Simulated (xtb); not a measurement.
xtb input:

```bash
xtb mol.xyz --gfn 2 --ohess tight --chrg 0 --uhf 0
```
mol.xyz:
```
3

Pb     0.14316645     0.00383989     0.98749559
F      0.99359543     1.39825752    -0.36035629
Cl    -1.11339566    -1.45589957    -0.57170042
```

Q: What final total energy does it print?

A: -11.65515 Eh (GFN2-xTB).
